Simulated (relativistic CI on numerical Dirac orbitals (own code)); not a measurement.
## Radial parameters of Md46+

Computed by Dirac-Coulomb-Breit CI, separate exchange-only KLI orbitals for each configuration, model QED, unscaled Slater integrals (own radial code, finite nucleus).

Slater integrals F^k, G^k are unscaled and averaged over j, outside the closed core [Ar] 3d10; ζ comes from projecting the Hamiltonian with its Breit term on Σ l·s of the shell.

- 4s2.4p6.4d10.4f9: F^2(4f,4f) = 386030, F^4(4f,4f) = 252570, F^6(4f,4f) = 185020, ζ(4f) = 51573 cm⁻¹; <r>(4f) = 0.274, <r^2>(4f) = 0.08559 (bohr units).
- 4s2.4p6.4d9.4f10: ζ(4d) = 252000, F^2(4f,4f) = 385500, F^4(4f,4f) = 252200, F^6(4f,4f) = 184740, F^2(4d,4f) = 343010, F^4(4d,4f) = 222610, G^1(4d,4f) = 350500, G^3(4d,4f) = 241660, G^5(4d,4f) = 177520, ζ(4f) = 51259 cm⁻¹; <r>(4d) = 0.2929, <r^2>(4d) = 0.09834, <r>(4f) = 0.2743, <r^2>(4f) = 0.08579 (bohr units).
- 4s2.4p5.4d10.4f10: ζ(4p) = 2.3055e+06, F^2(4f,4f) = 385550, F^4(4f,4f) = 252240, F^6(4f,4f) = 184760, F^2(4p,4f) = 351960, G^2(4p,4f) = 281680, G^4(4p,4f) = 205700, ζ(4f) = 51148 cm⁻¹; <r>(4p) = 0.286, <r^2>(4p) = 0.09316, <r>(4f) = 0.2743, <r^2>(4f) = 0.08577 (bohr units).

Averages of the first 8 configurations, taken without configuration mixing, which lowers the lowest level and can move excited configurations by several eV; other configurations of the list can lie among them:

| Configuration | Parity | States | Average energy above the lowest level (eV) |
| --- | --- | --- | --- |
| 4s2.4p6.4d10.4f9 | odd | 2002 | 62.3 |
| 4s2.4p6.4d9.4f10 | even | 10010 | 498.5 |
| 4s2.4p5.4d10.4f10 | odd | 6006 | 1001.6 |
| 4s2.4p6.4d10.4f7.5s2 | odd | 3432 | 872.2 |
| 4s.4p6.4d10.4f10 | even | 2002 | 1488.9 |
| 4p6.4d10.4f11 | odd | 364 | 2919.6 |
| 4p6.4d10.4f10.5s | even | 2002 | 3318.3 |
| 4p6.4d10.4f9.5s2 | odd | 2002 | 3733.1 |

The run behind this needed 1.1 s of wall time on one thread (processor not recorded).
